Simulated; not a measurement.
AgI, triplet, geometry from GFN2-xTB (such geometries of metal compounds can be far from the true shape) (an excited state: the ground state of AgI is a closed-shell singlet) (core potentials on Ag, I).

The program was given this input:
Input:
```yaml
crystal:
  periodic: [false, false, false]
  atoms:
    - {symbol: Ag, position_ang: [-0.00000000, -0.00000000, -1.54269681]}
    - {symbol: I, position_ang: [0.00000000, 0.00000000, 1.36805189]}
basis:
  gaussian:
    orbitals: def2-SV_P_.json
hamiltonian:
  xc: blyp
magnetization: {spin_polarized: true, initial_magnetization: 2}
```
The basis file holds def2-SV(P) in the JSON format of the Basis Set Exchange.

### Question
Predict the <S^2> from BLYP/def2-SV(P).

### Answer
2.001

### Question
What number of basis functions does BLYP/def2-SV(P) give?

### Answer
50

### Question
Estimate the total energy that BLYP/def2-SV(P) returns for this input.

### Answer
-12096.2017 eV
